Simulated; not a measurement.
Results of a calculation; reference values are marked as such.
All-electron atom: Rf V in [Hg] 5f14 6p5.5 6d0.5 (fractional occupations, a model configuration). Code: a radial shooting solver on a logarithmic mesh with Libxc functionals. Model: Dirac Kohn-Sham, OLYP, spin-unpolarised, spherical densities, point nucleus; open shells are shared between the two j in proportion to 2j + 1.

Radial electron density D(r) = 4 pi r^2 rho(r):

r (bohr),D(r) (e/bohr)
0.002706,121.9
0.003697,148.7
0.00505,169.0
0.006899,175.9
0.009426,167.3
0.01288,152.9
0.01759,153.6
0.02403,180.5
0.0331,206.8
0.04521,191.9
0.06177,169.9
0.08439,196.8
0.1153,196.4
0.1575,142.6
0.2152,153.3
0.294,133.1
0.4016,67.73
0.5486,59.22
0.7495,46.27
1.024,25.82
1.41,11.94
1.926,3.501
2.632,0.5525
3.595,0.05237
4.912,0.002370

D(r) has 5 maxima, at r = 0.00674, 0.0347, 0.0990, 0.239, 0.544 bohr, and minima at 0.0150, 0.0613, 0.172, 0.487 bohr, inside which lie 2.15, 10.70, 30.24, 63.87 electrons.

Time and hardware: the calculation behind this took 0.21 s on one thread (processor not recorded).
